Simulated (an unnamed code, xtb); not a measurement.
Two isomers of C5H9FO

Structure a: `CC(C)(C)C(=O)F`, a singlet. Structure b: `C[C@@H]1OCC[C@@H]1F`, a singlet. Both are isolated molecules in the gas phase, relaxed with r2SCAN-D4/def2-SVP; the shapes shown needn't be the lowest conformers.

a (Å):

```yaml
atoms:
  - { symbol: C, position_ang: [-0.6712, -0.5115, 0.7050] }
  - { symbol: C, position_ang: [0.1937, 0.5750, 0.0400] }
  - { symbol: C, position_ang: [1.2146, -0.0498, -0.9118] }
  - { symbol: C, position_ang: [-0.7083, 1.5759, -0.7054] }
  - { symbol: C, position_ang: [0.9377, 1.3230, 1.1272] }
  - { symbol: F, position_ang: [0.0692, 1.8984, 2.0038] }
  - { symbol: O, position_ang: [2.1081, 1.4509, 1.2836] }
  - { symbol: H, position_ang: [-1.4015, -0.0704, 1.3988] }
  - { symbol: H, position_ang: [-1.2201, -1.0671, -0.0718] }
  - { symbol: H, position_ang: [-0.0505, -1.2306, 1.2627] }
  - { symbol: H, position_ang: [1.8495, 0.7207, -1.3739] }
  - { symbol: H, position_ang: [0.6926, -0.5984, -1.7111] }
  - { symbol: H, position_ang: [1.8748, -0.7513, -0.3803] }
  - { symbol: H, position_ang: [-1.2584, 1.0490, -1.5010] }
  - { symbol: H, position_ang: [-0.1144, 2.3759, -1.1753] }
  - { symbol: H, position_ang: [-1.4383, 2.0379, -0.0250] }
```

b (Å):

```xyz
16

C    -2.2620   -0.0155    0.6172
C    -1.1514    0.4183   -0.3166
C     1.0414   -0.3920   -0.4608
C     1.1097    1.1328   -0.4382
C    -0.1946    1.4621    0.2630
F    -0.0286    1.2493    1.6305
O    -0.3314   -0.7024   -0.6658
H    -1.8382   -0.3986    1.5557
H    -2.9319    0.8276    0.8491
H    -2.8541   -0.8118    0.1438
H    -1.5878    0.8404   -1.2468
H     1.3925   -0.8078    0.5043
H     1.6346   -0.8474   -1.2702
H     1.9800    1.5433    0.0947
H     1.0905    1.5437   -1.4613
H    -0.5482    2.4984    0.1273
```

Problem. Estimate E(b) − E(a) at the level CCSD(T)/def2-SVP + ΔMP2/def2-TZVPP.

Solution. Calculated at CCSD(T)/def2-SVP + ΔMP2/def2-TZVPP: E(b) − E(a) = +89.3 kJ/mol, so structure a lies lower.

How the difference moves with the method:

```
                             level            geometry  E(b) − E(a) (kJ/mol)  departure from the last row (kJ/mol)  job, with rough time for the two
                          GFN2-xTB            GFN2-xTB                    +7.9                                 −81.3                      optimisation
                         HF/STO-3G            GFN2-xTB                   −57.9                                −147.2              single point, 0.38 s
      r2SCAN-D4/def2-SVP//GFN2-xTB            GFN2-xTB                  +100.8                                 +11.5               single point, 3.7 s
                r2SCAN-D4/def2-SVP  r2SCAN-D4/def2-SVP                   +94.5                                  +5.2                optimisation, 42 s
                       HF/def2-SVP  r2SCAN-D4/def2-SVP                   +86.3                                  −2.9           part of the CCSD(T) run
                      MP2/def2-SVP  r2SCAN-D4/def2-SVP                  +115.5                                 +26.2           part of the CCSD(T) run
                  CCSD(T)/def2-SVP  r2SCAN-D4/def2-SVP                  +107.1                                 +17.8                      single point
CCSD(T)/def2-SVP + ΔMP2/def2-TZVPP  r2SCAN-D4/def2-SVP                   +89.3                                                      single point, 90 s
```

As drawn, b has 2 C–O in place of 1 C=O. Structure a has no ring, b a 5-membered ring.

HF/STO-3G puts the two in the other order. The largest departure from CCSD(T)/def2-SVP + ΔMP2/def2-TZVPP is that of HF/STO-3G, 147.2 kJ/mol. The last row adds to CCSD(T) the change of the MP2 difference between the two basis sets, here −17.8 kJ/mol, a large step that makes the value less sure.

With thermal terms from frequencies at re-optimised GFN2-xTB minima (ideal gas, soft modes damped towards free rotors, one conformer each, 298.15 K, 1 atm): on the last row, ΔE + ΔZPE = +95.7, ΔH = +91.5, ΔG = +99.4 kJ/mol.

The correlated steps freeze 7 core orbitals. Mirror images aren't counted in ΔG. Codes used: unnamed code, xtb 6.7.1; the last row on 4 threads of Arm Neoverse V1 on a shared host.

Wall times with 16 atoms in the input: unnamed code (10 runs), 0.18 to 36 s each. They ran on 4 threads of Arm Neoverse V1. Each time covers all that its run computed. The machines were shared, and the unnamed code was a development build.
